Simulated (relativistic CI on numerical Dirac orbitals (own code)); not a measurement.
**Hs43+: q coefficients and field-shift factors**

Calculated at this level of theory: Dirac-Coulomb-Breit CI, separate exchange-only KLI orbitals for each configuration, derivatives by finite differences, unscaled Slater integrals, QED left out (own radial code, finite nucleus).

CI space (outside the closed core [Kr] 4d10 4f14): 5s²5p³, 5s5p⁴, 5s²5p²5d, 5p⁵, 5s²5p5d², 5s²5p²5f, 5s5p³5d, 5s²5p5f². Levels of other configurations are missing.

With x = (α/α₀)² − 1 an excitation energy changes as ω = ω₀ + qx; K = 2q/ω₀ is the relative enhancement. Terms are leading LS components, so labels can repeat. The field-shift factor is F = δν/δ⟨r²⟩ for the transition from the lowest level.

Lowest level 5s²5p³ ²P°3/2.

| Level | ω₀ (cm⁻¹) | q (cm⁻¹) | K | F (GHz/fm²) |
| --- | --- | --- | --- | --- |
| 5s²5p²5d ²D3/2 | 1273553 | 73700 | 0.116 | 206 |
| 5s²5p²5d ²D5/2 | 1613869 | 383000 | 0.475 | 228 |
| 5s²5p³ ⁴S°3/2 | 1634817 | 2.798e+06 | 3.42 | -4230 |
| 5s²5p³ ²D°5/2 | 1669805 | 2.787e+06 | 3.34 | -4220 |
| 5s²5p³ ²P°1/2 | 1718126 | 2.793e+06 | 3.25 | -4210 |
| 5s5p⁴ ⁴P5/2 | 2493959 | 3.023e+06 | 2.42 | -21100 |
| 5s5p⁴ ²S1/2 | 2604209 | 3.024e+06 | 2.32 | -20800 |
| 5s5p⁴ ²P3/2 | 2614904 | 3e+06 | 2.29 | -20200 |
| 5s²5p²5d ⁴F5/2 | 2906268 | 2.872e+06 | 1.98 | -4000 |
| 5s²5p²5d ⁴D1/2 | 2910921 | 2.877e+06 | 1.98 | -4040 |
| 5s²5p²5d ⁴F3/2 | 2912298 | 2.878e+06 | 1.98 | -4200 |
| 5s²5p²5d ²G7/2 | 2944300 | 2.869e+06 | 1.95 | -3970 |
| 5s²5p²5d ²D5/2 | 3039552 | 2.838e+06 | 1.87 | -4080 |
| 5s²5p²5d ²D3/2 | 3049191 | 2.836e+06 | 1.86 | -4780 |
| 5s²5p²5d ²P1/2 | 3057796 | 2.84e+06 | 1.86 | -4390 |
| 5s²5p²5f ²F°5/2 | 3146269 | 412200 | 0.262 | 167 |
| 5s²5p²5d ⁴D7/2 | 3187140 | 3.169e+06 | 1.99 | -3910 |
| 5s²5p²5d ²G9/2 | 3228074 | 3.157e+06 | 1.96 | -3890 |
| 5s²5p²5d ²P3/2 | 3241479 | 3.189e+06 | 1.97 | -4170 |
| 5s²5p²5f ²F°7/2 | 3243863 | 477800 | 0.295 | 285 |
| 5s²5p²5d ²F5/2 | 3253262 | 3.181e+06 | 1.96 | -4060 |
| 5s²5p²5d ⁴P5/2 | 3332031 | 3.16e+06 | 1.9 | -4200 |
| 5s²5p²5d ²F7/2 | 3338001 | 3.168e+06 | 1.9 | -3910 |

At this charge energies of transitions that change n are usually good to better than 1 %, and those within a shell (Δn = 0) to a few per cent.
